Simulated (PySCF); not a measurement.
Choosing a molecule for a target property.

Each SMILES stands for a single optimised conformer of the isolated species, non-relativistic unless stated; the electronic structure was computed with PySCF and density fitting.

The conformers computed, where there is a choice (atom-mapped SMILES and torsion angles):
- `[SiH3:1][CH2:2][CH2:3][SiH2:4][c:5]1[cH:6][cH:7][cH:8][s:9]1`: Si1–C2–C3–Si4 180°, C2–C3–Si4–C5 179°, C3–Si4–C5–C6 106°
- `[CH:1]#[C:2][Si@@H:3]([S:4][SiH3:5])[CH:6]1[CH2:7][CH2:8][CH2:9]1`: C2–Si3–S4–Si5 -50°, C2–Si3–C6–C7 172°
- `[CH2:1]=[C:2]([CH3:3])[Si@@H:4]([C:5]#[C:6][SiH3:7])[S:8][CH3:9]`: C1–C2–Si4–C5 -4°, C2–Si4–S8–C9 -60°
- `[CH3:1][CH2:2][Si@H:3]([SiH3:4])[c:5]1[cH:6][cH:7][cH:8][s:9]1`: C1–C2–Si3–Si4 177°, C2–Si3–C5–C6 -137°

Task: Wanted: electronic spatial extent ⟨r²⟩ about the centre of nuclear charge between 2600 bohr² and 3000 bohr² (CAM-B3LYP/def2-SVPD) and vertical ionisation energy above 8.6 eV (ΔSCF CAM-B3LYP/def2-SVPD), at PBE0-D3(BJ)/def2-SVP geometries. Which candidate meets both?
A. `C#C[Si@@H](S[SiH3])C1CCC1`
B. `CC[Si@H]([SiH3])c1cccs1`
C. `C=C(C)[Si@@H](C#C[SiH3])SC`
D. `[SiH3]CC[SiH2]c1cccs1`

Result: C. Computed values:
| species | electronic spatial extent ⟨r²⟩ about the centre of nuclear charge | vertical ionisation energy |
| --- | --- | --- |
| CC[Si@H]([SiH3])c1cccs1 | 2234 bohr² | 8.49 eV |
| C#C[Si@@H](S[SiH3])C1CCC1 | 2405 bohr² | 9.19 eV |
| C=C(C)[Si@@H](C#C[SiH3])SC | 2775 bohr² | 8.84 eV |
| [SiH3]CC[SiH2]c1cccs1 | 3239 bohr² | 8.70 eV |

Timing: 4 timed runs behind this (TDDFT CAM-B3LYP/def2-SVPD; inputs of 21 atoms) took 6.9 to 19 min of wall time each, on one thread of Arm Neoverse N1 or Arm Neoverse V2. The hosts were shared with other jobs.
